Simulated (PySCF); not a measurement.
H3AlCl3N, charge +1, doublet, geometry from GFN2-xTB (such geometries of metal compounds can be far from the true shape) (a state made from the parent by changing its charge; the spin is typed, not shown lowest); PySCF with B3LYP/6-31G.

The PySCF input:
```python
from pyscf import gto, scf, dft

mol = gto.M(
    atom='''
Al    0.00085012   -0.01176619   -0.01249503
Cl    1.98308457    0.46306862    0.29745726
Cl   -0.90862762   -1.04601420    1.52177131
Cl   -1.13905497    1.47702095   -0.86977047
N     0.10292687   -1.42456968   -1.51281343
H    -0.82124990   -1.76912089   -1.78726367
H     0.64816276   -2.24633030   -1.23791628
H     0.53971378   -1.05888185   -2.36347833
''',
    basis='6-31g',
    charge=1,
    spin=1,
    verbose=3,
)

mf = dft.UKS(mol)
mf.xc = 'b3lyp'
mf.grids.atom_grid = (50, 194)
mf.kernel()
mf.analyze()
```

The log (banner, timings and long lists left out):

```
converged SCF energy = -1679.34634228092  <S^2> = 0.75299979  2S+1 = 2.0029975
**** MO energy ****
                             alpha | beta                alpha | beta
MO #1   energy= -101.745844251947  | -101.743208828245  occ= 1 | 1
MO #2   energy= -101.745832057284  | -101.743197162067  occ= 1 | 1
MO #3   energy= -101.745818285308  | -101.743184056936  occ= 1 | 1
MO #4   energy= -56.3454204746296  | -56.3455691367197  occ= 1 | 1
MO #5   energy= -14.6131709669566  | -14.6132212172597  occ= 1 | 1
MO #6   energy= -9.68226405206323  | -9.67980699723256  occ= 1 | 1
MO #7   energy= -9.68223985715791  | -9.67978084586946  occ= 1 | 1
MO #8   energy= -9.68222227438368  | -9.67976373383955  occ= 1 | 1
MO #9   energy= -7.44235008898648  | -7.43839956224873  occ= 1 | 1
MO #10  energy= -7.44234012067385  | -7.4383512544375   occ= 1 | 1
MO #11  energy= -7.44233611119769  | -7.43832809352133  occ= 1 | 1
MO #12  energy= -7.43994332067096  | -7.43420638533005  occ= 1 | 1
MO #13  energy= -7.43989430482633  | -7.43419435440732  occ= 1 | 1
MO #14  energy= -7.43987072222261  | -7.43418829885431  occ= 1 | 1
MO #15  energy= -7.43356682165592  | -7.43202257051627  occ= 1 | 1
MO #16  energy= -7.43353730148518  | -7.43199299353854  occ= 1 | 1
MO #17  energy= -7.4335086014493   | -7.43196482228634  occ= 1 | 1
MO #18  energy= -4.44687405325351  | -4.44708006459456  occ= 1 | 1
MO #19  energy= -3.00023867946305  | -3.00051007266554  occ= 1 | 1
MO #20  energy= -3.00022525997512  | -3.00049659007907  occ= 1 | 1
MO #21  energy= -2.9968444837988   | -2.99699985117761  occ= 1 | 1
MO #22  energy= -1.15476583235201  | -1.15474819942233  occ= 1 | 1
MO #23  energy= -1.07350178704919  | -1.05838194977131  occ= 1 | 1
MO #24  energy= -1.05134112336786  | -1.03375182693764  occ= 1 | 1
MO #25  energy= -1.05132566648567  | -1.0337410172959   occ= 1 | 1
MO #26  energy= -0.7514744950473   | -0.75146910201838  occ= 1 | 1
MO #27  energy= -0.751465201570553 | -0.751460023204482 occ= 1 | 1
MO #28  energy= -0.692832069348471 | -0.689481355019432 occ= 1 | 1
MO #29  energy= -0.624709285336621 | -0.621621344231382 occ= 1 | 1
MO #30  energy= -0.60740020689364  | -0.594755492240636 occ= 1 | 1
MO #31  energy= -0.607394410244757 | -0.594746370160273 occ= 1 | 1
MO #32  energy= -0.562307960829573 | -0.544254750522156 occ= 1 | 1
MO #33  energy= -0.5623060248395   | -0.536019773231871 occ= 1 | 1
MO #34  energy= -0.54961020279767  | -0.536004030054783 occ= 1 | 1
MO #35  energy= -0.548527726649413 | -0.525385745459175 occ= 1 | 1
MO #36  energy= -0.540931370289204 | -0.525378721826047 occ= 1 | 1
MO #37  energy= -0.540913959893958 | -0.472974148620732 occ= 1 | 0
MO #38  energy= -0.199203346642003 | -0.197528542073228 occ= 0 | 0
MO #39  energy= -0.165832253985371 | -0.164746176693079 occ= 0 | 0
MO #40  energy= -0.120480975475582 | -0.11597043209268  occ= 0 | 0
MO #41  energy= -0.120469357169269 | -0.1159595154645   occ= 0 | 0
MO #42  energy= -0.092143985329084 | -0.091827122707687 occ= 0 | 0
MO #43  energy= -0.0832245896050576 | -0.0829578527811143 occ= 0 | 0
MO #44  energy= -0.0832128600573174 | -0.0829454706959788 occ= 0 | 0
MO #45  energy= -0.0346369054346873 | -0.0342172380596768 occ= 0 | 0

To work with the spin densities directly, `use mulliken_meta_spin()` only printing them here.

 ** Mulliken spin pop alpha/beta on meta-lowdin orthogonal AOs **
 ** Mulliken Spin Density (per atom)  **
spin density of  0 Al =     -0.04265
spin density of  1 Cl =      0.34819
spin density of  2 Cl =      0.34828
spin density of  3 Cl =      0.34811
spin density of  4 N =     -0.00180
spin density of  5 H =     -0.00004
spin density of  6 H =     -0.00004
spin density of  7 H =     -0.00004
 ** Mulliken pop alpha/beta on meta-lowdin orthogonal AOs **
 ** Mulliken atomic charges   ( Nelec_alpha | Nelec_beta ) **
charge of  0Al =      0.71300  (     6.12217      6.16483 )
charge of  1Cl =     -0.02978  (     8.68898      8.34080 )
charge of  2Cl =     -0.02974  (     8.68901      8.34073 )
charge of  3Cl =     -0.02982  (     8.68896      8.34086 )
charge of  4N =     -0.47402  (     3.73611      3.73791 )
charge of  5H =      0.28344  (     0.35826      0.35830 )
charge of  6H =      0.28345  (     0.35825      0.35830 )
charge of  7H =      0.28346  (     0.35825      0.35829 )

WARN: System has nonzero charge 1; the dipole moment is origin-dependent.
Location of origin: [0. 0. 0.]

Dipole moment(X, Y, Z, Debye):  0.31289, -4.33123, -4.59859
```
